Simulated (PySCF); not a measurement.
$^{19}$F chemical shifts

[PySCF 2.14: NMR shieldings at PBE0/pcSseg-1/GIAO; geometry from GFN2-xTB; isolated molecule; non-relativistic; one conformer; one averaged value for each set of equivalent atoms]

Shieldings were converted by a linear fit to measured shifts: $^{19}$F: δ = 146.13 − 0.903σ +14.6 on sp3 carbon (rms 6.0 ppm, 223 shifts, 7.0 ppm with the 5 outliers that the fit left out vs CFCl3, solution or neat liquid). Occasional misses reach two or three times the rms, and more in compound classes unlike the fitted ones.

Give the $^{19}$F shifts of `CCOCOC(C)(F)F`, `COCO[C@@H](C)C(F)F`, `C[C@@](F)(CF)[SiH2]CF`, `COC(F)(OC)[C@H](C)F`, `FC(F)(F)c1nc(Cl)c[nH]1`, `CCC(F)(F)[SiH2]CF`, `O=C1C[C@@](F)(C(F)(F)F)CN1`.

## Answers


| compound | environment | δ (ppm) |
| --- | --- | --- |
| CCOCOC(C)(F)F | fluorine of a CF2 group (×2) | -76.9 |
| [CH3:1][O:2][CH2:3][O:4][C@@H:5]([CH3:6])[CH:7]([F:8])[F:9] | F8: fluorine of a CF2 group | -124.5 |
| [CH3:1][O:2][CH2:3][O:4][C@@H:5]([CH3:6])[CH:7]([F:8])[F:9] | F9: fluorine of a CF2 group | -127.1 |
| [CH3:1][C@@:2]([F:3])([CH2:4][F:5])[SiH2:6][CH2:7][F:8] | F3: fluorine on an sp3 carbon | -167.6 |
| [CH3:1][C@@:2]([F:3])([CH2:4][F:5])[SiH2:6][CH2:7][F:8] | F5: fluorine on an sp3 carbon | -206.6 |
| [CH3:1][C@@:2]([F:3])([CH2:4][F:5])[SiH2:6][CH2:7][F:8] | F8: fluorine on an sp3 carbon | -272.9 |
| [CH3:1][O:2][C:3]([F:4])([O:5][CH3:6])[C@H:7]([CH3:8])[F:9] | F4: fluorine on an sp3 carbon | -105.3 |
| [CH3:1][O:2][C:3]([F:4])([O:5][CH3:6])[C@H:7]([CH3:8])[F:9] | F9: fluorine on an sp3 carbon | -195.2 |
| FC(F)(F)c1nc(Cl)c[nH]1 | fluorine of a CF3 group (×3) | -65.2 |
| [CH3:1][CH2:2][C:3]([F:4])([F:5])[SiH2:6][CH2:7][F:8] | F4/5: fluorine of a CF2 group (×2) | -105.3 |
| [CH3:1][CH2:2][C:3]([F:4])([F:5])[SiH2:6][CH2:7][F:8] | F8: fluorine on an sp3 carbon | -275.0 |
| [O:1]=[C:2]1[CH2:3][C@@:4]([F:5])([C:6]([F:7])([F:8])[F:9])[CH2:10][NH:11]1 | F7/8/9: fluorine of a CF3 group (×3) | -80.5 |
| [O:1]=[C:2]1[CH2:3][C@@:4]([F:5])([C:6]([F:7])([F:8])[F:9])[CH2:10][NH:11]1 | F5: fluorine on an sp3 carbon | -157.0 |

Cost: 7 timed runs behind this (PBE0/pcSseg-1 NMR shielding; inputs of 12 to 19 atoms) took 26 s to 2.5 min of wall time each (median 63 s), on one thread of various Arm Neoverse and Intel Xeon processors (where recorded). Some hosts were shared with other jobs, which can slow a run.
